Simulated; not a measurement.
A nudged elastic band was laid between two geometries of CH₆Ge (8 atoms, charge 0, multiplicity 1).

Level of theory: RKS B3LYP-D4/def2-SVP.

```yaml
movable_images: 5
climbing_image: yes
spring: 5.0 eV/Å²
optimiser: quadratic models (default)
start_path: through a guess of the saddle point
force_threshold: 0.03 eV/Å
iteration_limit: 60
end_points: relaxed
```

Initial state:

```xyz
8
Properties=species:S:1:pos:R:3
Ge 0.176 -0.028 0.360
H -0.263 -0.298 1.815
C 2.138 0.031 0.239
H 2.569 -0.929 0.559
H 2.451 0.229 -0.797
H 2.536 0.828 0.884
H -0.432 1.317 -0.096
H -0.385 -1.151 -0.540
```

Final state:

```xyz
8
Properties=species:S:1:pos:R:3
Ge -0.888 -0.029 0.414
H 1.242 -0.128 1.272
C 2.156 -0.027 0.647
H 2.659 -1.003 0.632
H 1.916 0.286 -0.377
H 2.789 0.730 1.129
H -0.577 1.222 -0.535
H -0.507 -1.052 -0.757
```

(1) Which bonds break or form, and what moves?

(2) What energy profile does the band end with?

(3) What is the geometry of the highest image?

Answers

(1) Bonds broken: Ge1–H2, Ge1–C3. Bonds formed: H2–C3. CH6Ge becomes CH4 + GeH2.

(2) The forces met the threshold. The highest image is number 3 of 0 to 6, 252.5 kJ/mol above the first end and 132.0 kJ/mol above the last; the last end lies 120.5 kJ/mol above the first. Neighbouring images differ by up to 1.3 eV, so the band resolves the path poorly. A vibrational analysis at the climbing image gives one clearly imaginary mode, 1135i cm⁻¹: a first-order saddle point. The orbitals stay closed-shell, which can raise the energy where a bond breaks towards radicals; this wasn't checked here.

| image | path coordinate (Å) | energy (kJ/mol) | Ge1–H2 (Å) | Ge1–C3 (Å) | H2–C3 (Å) |
| --- | --- | --- | --- | --- | --- |
| 0 | 0.00 | 0.0 | 1.54 | 1.97 | 2.89 |
| 1 | 0.48 | 28.0 | 1.53 | 1.94 | 2.49 |
| 2 | 0.97 | 151.0 | 1.49 | 2.07 | 2.05 |
| 3 | 1.45 | 252.5 | 1.55 | 2.38 | 1.68 |
| 4 | 1.89 | 175.8 | 1.75 | 2.54 | 1.25 |
| 5 | 2.33 | 124.0 | 2.06 | 2.86 | 1.12 |
| 6 | 2.77 | 120.5 | 2.30 | 3.05 | 1.11 |

(3) 
```xyz
8
Properties=species:S:1:pos:R:3
Ge -0.367 -0.054 0.409
H 0.739 -0.225 1.487
C 2.012 0.000 0.413
H 2.438 -0.973 0.683
H 2.152 0.217 -0.651
H 2.405 0.810 1.039
H -0.326 1.348 -0.249
H -0.263 -1.124 -0.706
```

Run time: 3.4 min on 1 thread of Arm Neoverse V2, with other jobs on the host, peak memory 0.14 GiB.
